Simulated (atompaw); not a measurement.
## Cutoff test, polonium, PAW (atompaw)

```json
{
 "Element": "Po (Z = 84)",
 "Generator": "atompaw 4.2.0.5",
 "Type": "PAW",
 "Functional": "PBE",
 "Relativity": "scalar-relativistic",
 "Frozen core": "[Xe] 4f14 5d10",
 "Valence charge": "6",
 "Reference configuration": "6s1.75 6p4.25",
 "Partial waves": "6s (bound): rc 1.65 bohr; 6s channel at -0.15 Ry: rc 1.65 bohr; 6p (bound): rc 2.80 bohr; 6p channel at 0.05 Ry: rc 2.80 bohr",
 "Local potential": "bessel scheme, radius 2.05 bohr",
 "Core correction": "smooth core density matched at 1.40 bohr",
 "Augmentation charge": "besselshape compensation charge, radius 2.15 bohr; PAW radius 2.80 bohr; waves and projectors: custom polynom2 7 10 vanderbiltortho"
}
```

The pseudo-atom Hamiltonian at the reference potential is diagonalised in spherical Bessel functions j_l(qr) that vanish at 20 bohr, with q² up to the cutoff. All-electron valence levels (Ry): 6s -1.2614, 6p -0.4253.

**Question.** How do the lowest levels (Ry) of each channel move with the cutoff, and are there ghosts?

**Answer.**

```json
{"cutoff (Ry)": "8", "s #1": "-1.2107", "s #2": "-0.0488", "p #1": "-0.4176", "d #1": "0.0033", "f #1": "0.1111", "f #2": "0.2313", "Σ f·Δε (mRy)": "121.4"}
{"cutoff (Ry)": "10", "s #1": "-1.2258", "s #2": "-0.0495", "p #1": "-0.4225", "d #1": "-0.0004", "f #1": "0.1111", "f #2": "0.2313", "Σ f·Δε (mRy)": "74.5"}
{"cutoff (Ry)": "15", "s #1": "-1.2504", "s #2": "-0.0505", "p #1": "-0.4237", "d #1": "-0.0022", "f #1": "0.1111", "f #2": "0.2313", "Σ f·Δε (mRy)": "26.2"}
{"cutoff (Ry)": "18", "s #1": "-1.2594", "s #2": "-0.0509", "p #1": "-0.4245", "d #1": "-0.0022", "f #1": "0.1111", "f #2": "0.2313", "Σ f·Δε (mRy)": "7.1"}
{"cutoff (Ry)": "21", "s #1": "-1.2611", "s #2": "-0.0510", "p #1": "-0.4249", "d #1": "-0.0022", "f #1": "0.1111", "f #2": "0.2313", "Σ f·Δε (mRy)": "2.4"}
{"cutoff (Ry)": "25", "s #1": "-1.2613", "s #2": "-0.0510", "p #1": "-0.4249", "d #1": "-0.0022", "f #1": "0.1111", "f #2": "0.2313", "Σ f·Δε (mRy)": "1.7"}
{"cutoff (Ry)": "35", "s #1": "-1.2614", "s #2": "-0.0510", "p #1": "-0.4252", "d #1": "-0.0022", "f #1": "0.1111", "f #2": "0.2313", "Σ f·Δε (mRy)": "0.5"}
{"cutoff (Ry)": "40", "s #1": "-1.2614", "s #2": "-0.0510", "p #1": "-0.4252", "d #1": "-0.0022", "f #1": "0.1111", "f #2": "0.2313", "Σ f·Δε (mRy)": "0.5"}
{"cutoff (Ry)": "400", "s #1": "-1.2614", "s #2": "-0.0510", "p #1": "-0.4253", "d #1": "-0.0022", "f #1": "0.1111", "f #2": "0.2313", "Σ f·Δε (mRy)": "0.0"}
```

Result: no extra level below or beside the all-electron valence levels (s, p, d, f tested); 10 mRy is reached at 18 Ry and 1 mRy at 30 Ry.

The atompaw run behind this took 8.7 s of wall time on one thread (processor not recorded).
